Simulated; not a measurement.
Results of a calculation; reference values are marked as such.
Q: The bohrium ion Bh24+ is in [Hg] 5f(5/2: 3, 7/2: 0). Code: a radial shooting solver on a logarithmic mesh with Libxc functionals. Model: Dirac Kohn-Sham, relativistic LDA (MacDonald-Vosko exchange, VWN5 correlation), spin-unpolarised, spherical densities, finite nucleus; Fermi nuclear charge, rms radius of each element as measured or else 0.836 A^(1/3) + 0.57 fm. Sub-shells are occupied by j as written (lower j first in brackets). One electron is removed from 6s1/2, 5f5/2, 5d3/2, 5d5/2 in turn, with full relaxation. Which removal costs least, and what does each cost?

A: 5f5/2 592.37 eV; 6s1/2 598.54 eV; 5d5/2 766.22 eV; 5d3/2 792.84 eV. The 5f5/2 electron leaves first.

Cost: 5 timed runs behind this took 0.19 to 0.21 s of wall time each (median 0.2 s), on one thread (processor not recorded).
